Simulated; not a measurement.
Pu40+, 54 electrons, occupied as [Kr] 4d10 4f8. All-electron calculation, scalar-relativistic Kohn-Sham, r2SCAN, spin-polarised, spherical densities, finite nucleus; open shells are filled with parallel spins first (spin-orbit coupling, left out, can overturn this in heavy ions); meta-GGA in the generalised Kohn-Sham scheme; Fermi nuclear charge, rms radius 5.8948 fm. Program: a radial shooting solver on a logarithmic mesh with Libxc functionals. Some entries of the table are withheld. Estimate them.

orbital,occ.,eigenvalue (eV),<r> (bohr),<1/r> (bohr^-1)
1s down,1,-123867.9,0.01322,127.4
1s up,1,-123867.8,0.01322,127.4
2s up,1,-24642.22,0.05547,30.09
2s down,1,-24642.03,0.05547,30.09
2p up,3,-20598.07,0.05198,24.84
2p down,3,-20597.82,0.05198,24.84
3s up,1,-7411.265,0.1427,11.11
3s down,1,-7398.813,0.1425,11.13
3p up,3,-6288.013,0.1472,9.643
3p down,3,-6274.748,0.1470,9.659
3d up,5,-5346.114,0.1341,8.912
3d down,5,-5335.950,0.1338,8.927
4s up,1,-2949.391,0.3000,5.020
4s down,1,-2932.604,0.3006,5.002
4p up,3,-2564.537,0.3196,4.452
4p down,3,-2549.216,0.3203,4.435
4d up,5,-2196.266,(1),4.084
4d down,5,-2180.618,(2),4.067
4f up,7,-1831.730,0.3054,3.800
4f down,1,-1812.766,0.3067,3.789

Answer. 
(1) 4d up <r> (bohr): 0.3242
(2) 4d down <r> (bohr): 0.3252

The run behind this took 0.19 s of wall time on one thread (processor not recorded).
